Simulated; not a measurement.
Lr II, 102 electrons, occupied as [Rn] 5f14 7s2. Calculated with a radial shooting solver on a logarithmic mesh with Libxc functionals: scalar-relativistic Kohn-Sham, PBEsol, spin-unpolarised, spherical densities, finite nucleus; Fermi nuclear charge, rms radius 5.95 fm (estimated from 0.836 A^(1/3) + 0.57 fm).

Normalised radial functions P(r) = r R(r), r in bohr:

| r | 5s | 5p |
|---|---|---|
| 0.001255 | 0.2520 | 0.0130 |
| 0.001473 | 0.2716 | 0.0167 |
| 0.001729 | 0.2908 | 0.0213 |
| 0.002013 | 0.3083 | 0.0269 |
| 0.002362 | 0.3249 | 0.0343 |
| 0.002772 | 0.3386 | 0.0436 |
| 0.003253 | 0.3481 | 0.0554 |
| 0.003787 | 0.3516 | 0.0693 |
| 0.004444 | 0.3477 | 0.0873 |
| 0.005215 | 0.3338 | 0.1095 |
| 0.006071 | 0.3093 | 0.1349 |
| 0.007124 | 0.2692 | 0.1669 |
| 0.00836 | 0.2125 | 0.2045 |
| 0.009811 | 0.1380 | 0.2476 |
| 0.01142 | 0.0506 | 0.2929 |
| 0.0134 | -0.0568 | 0.3434 |
| 0.01573 | -0.1748 | 0.3934 |
| 0.01831 | -0.2888 | 0.4358 |
| 0.02149 | -0.3981 | 0.4679 |
| 0.02522 | -0.4791 | 0.4777 |
| 0.02959 | -0.5115 | 0.4539 |
| 0.03445 | -0.4790 | 0.3900 |
| 0.04043 | -0.3641 | 0.2715 |
| 0.04744 | -0.1648 | 0.0992 |
| 0.05523 | 0.0857 | -0.1040 |
| 0.06481 | 0.3707 | -0.3333 |
| 0.07606 | 0.6090 | -0.5333 |
| 0.08925 | 0.7177 | -0.6457 |
| 0.1039 | 0.6369 | -0.6191 |
| 0.1219 | 0.3356 | -0.4187 |
| 0.1431 | -0.1338 | -0.0574 |
| 0.1666 | -0.6087 | 0.3610 |
| 0.1955 | -0.9538 | 0.7472 |
| 0.2294 | -0.9683 | 0.9229 |
| 0.2692 | -0.5833 | 0.7768 |
| 0.3134 | 0.0711 | 0.3354 |
| 0.3678 | 0.8454 | -0.3295 |
| 0.4316 | 1.4433 | -0.9911 |
| 0.5024 | 1.6785 | -1.4228 |
| 0.5896 | 1.5544 | -1.5549 |
| 0.6919 | 1.1783 | -1.3767 |
| 0.812 | 0.7411 | -1.0186 |
| 0.9453 | 0.4016 | -0.6541 |
| 1.109 | 0.1745 | -0.3478 |
| 1.302 | 0.0616 | -0.1550 |
| 1.515 | 0.0185 | -0.0602 |
| 1.778 | 0.0041 | -0.0181 |
| 2.087 | 0.0007 | -0.0043 |
| 2.449 | 0.0001 | -0.0008 |
| 2.851 | 0.0000 | -0.0001 |
| 3.346 | 0.0000 | 0.0000 |
| 3.926 | 0.0000 | 0.0000 |
| 4.571 | 0.0000 | 0.0000 |
| 5.364 | 0.0000 | 0.0000 |
| 6.295 | 0.0000 | 0.0000 |
| 7.387 | 0.0000 | 0.0000 |
| 8.6 | 0.0000 | 0.0000 |
| 10.09 | 0.0000 | 0.0000 |

5s: eigenvalue -505.52 eV, 4 radial nodes at r = 0.0123, 0.0526, 0.137, 0.309 bohr, <r> = 0.535 bohr, 90 % of the charge inside 0.753 bohr. 5p: eigenvalue -327.32 eV, 3 radial nodes at r = 0.0512, 0.146, 0.341 bohr, <r> = 0.610 bohr, 90 % of the charge inside 0.866 bohr.

Run time: the run behind this took 0.31 s (wall time) on one thread (processor not recorded).
